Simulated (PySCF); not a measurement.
# SMILES C#Cc1cc(Br)on1, C₅H₂BrNO

Geometry:
```
atom   x (Å)   y (Å)   z (Å)
  C1  -2.835  -0.341   0.252
  C2  -1.670  -0.059   0.224
  C3  -0.278   0.245   0.170
  C4   0.758  -0.552  -0.402
  C5   1.856   0.202  -0.181
 Br6   3.636  -0.063  -0.596
  O7   1.533   1.320   0.447
  N8   0.198   1.352   0.670
  H9  -3.874  -0.587   0.286
 H10   0.679  -1.511  -0.886
```

Computed, not measured: UKS BHandHLYP/def2-SVP four-point reorganisation energy, gas phase in PySCF. Geometry: BHandHLYP/def2-SVP.

The calculation is non-relativistic, which matters for the atoms heavier than Zn.

**Question.** What is the inner reorganisation energy for hole transfer, with the ionisation energy?

**Answer.** λ = 0.247 (surface of the oxidised species) + 0.274 (surface of the starting species) = 0.521 eV. The ionisation energy is 9.57 eV vertical and 9.32 eV adiabatic without zero-point energy; at the relaxed geometry of the oxidised species the two energies differ by 9.05 eV. Largest bond changes: N8–C3 1.304 → 1.383 Å, C5–Br6 1.847 → 1.792 Å, C3–C4 1.426 → 1.384 Å, C4–C5 1.350 → 1.388 Å, O7–N8 1.354 → 1.324 Å. ⟨S²⟩ of the relaxed oxidised species 0.777.

Run time: the PySCF run behind this (10 atoms in its input) took 7.1 s on one thread of Arm Neoverse N1, with a peak memory of 0.58 GiB. The host was shared with other jobs, which can slow a run.
